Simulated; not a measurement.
The astatine anion At-, [Rn], held by a Watson sphere: a shell of charge +1 at radius R that stands for the Madelung well of a crystal (potential energy -1/R inside, -1/r outside, in hartree with lengths in bohr). Method: scalar-relativistic Kohn-Sham, PBEsol, spin-polarised, spherical densities, finite nucleus; Fermi nuclear charge, rms radius of each element as measured or else 0.836 A^(1/3) + 0.57 fm; computed with a radial shooting solver on a logarithmic mesh with Libxc functionals. Response by self-consistent Sternheimer equations with the Hartree and adiabatic LDA kernel, the relativistic mass of each level held fixed and spin-orbit coupling left out. The sphere does not respond.

R (bohr)  e(5d) (eV)  e(6s) (eV)  e(6p) (eV)  <r> 6p (bohr)  sum of <r^2> (bohr^2)  X-ray form factor at sin(theta)/lambda = 0.3 1/angstrom  alpha (bohr^3)
2.86         -38.920     -19.347      -7.055          2.658                  85.46                                                   63.641           45.74
3.63         -38.260     -18.482      -6.346          2.740                  88.89                                                   63.676           55.25
3.97         -37.987     -18.149      -6.028          2.766                  90.09                                                   63.684           59.56
4.49         -37.581     -17.683      -5.562          2.798                  91.58                                                   63.691           65.89
5.54         -36.829     -16.878      -4.740          2.836                  93.57                                                   63.696           76.85
5.83         -36.643     -16.685      -4.543          2.842                  93.93                                                   63.697           79.36
5.92         -36.588     -16.628      -4.485          2.844                  94.03                                                   63.697           80.09

Timing: 7 timed runs behind this took 0.49 to 0.51 s of wall time each (median 0.49 s), on one thread (processor not recorded).
